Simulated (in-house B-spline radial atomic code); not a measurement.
Successive ionisation energies of thorium; each step leads to the configuration of the next row (after the last: [Kr] 4d10 4f14 5s2 5p3). Dirac energy differences include first-order Breit, QED and recoil terms. NIST's values go from ground level to ground level; the uncertainty of those that are theory runs from under 0.1 % in few-electron ions to several per cent in heavy many-electron ones. Computed with a B-spline radial code for spherical atoms: Dirac-Hartree-Fock, average of the configuration, finite nuclei.

| ion | configuration | ionisation energy (eV) | tabulated value (eV) | computed minus tabulated (eV) | highest orbital | largest mean radius (bohr) |
| --- | --- | --- | --- | --- | --- | --- |
| Th18+ | [Xe] 4f14 5d4 | 418.9 | 424 | -5.1 | 5d5/2 | 0.84203 |
| Th19+ | [Xe] 4f14 5d3 | 446.2 | 451 | -4.8 | 5d5/2 | 0.83273 |
| Th20+ | [Xe] 4f14 5d2 | 473.9 | 480 | -6.1 | 5d5/2 | 0.82374 |
| Th21+ | [Xe] 4f14 5d1 | ? | ? | ? | ? | ? |
| Th22+ | [Xe] 4f14 | 650.2 | 650 | 0.2 | 5p3/2 | 0.74254 |
| Th23+ | [Kr] 4d10 4f14 5s2 5p5 | ? | ? | ? | ? | ? |
| Th24+ | [Kr] 4d10 4f14 5s2 5p4 | 712.9 | 720 | -7.1 | 5p3/2 | 0.73051 |

(1) Fill in the row of Th21+.

(2) Fill in the row of Th23+.

Where a p, d or f electron is removed, the computed value is a mean over both j, so it misses the tabulated one by a part of the spin-orbit splitting; averaging over terms and missing correlation add to the gap, relatively most at low charge.

Answers

(1) ionisation energy (eV): 502.1; tabulated value (eV): 508; computed minus tabulated (eV): -5.9; highest orbital: 5d5/2; largest mean radius (bohr): 0.81505.

(2) ionisation energy (eV): 681.4; tabulated value (eV): 680; computed minus tabulated (eV): 1.4; highest orbital: 5p3/2; largest mean radius (bohr): 0.73621.

Cost: 8 timed runs behind this took 0.82 to 1.8 s of wall time each (median 1.2 s), on one thread (processor not recorded).
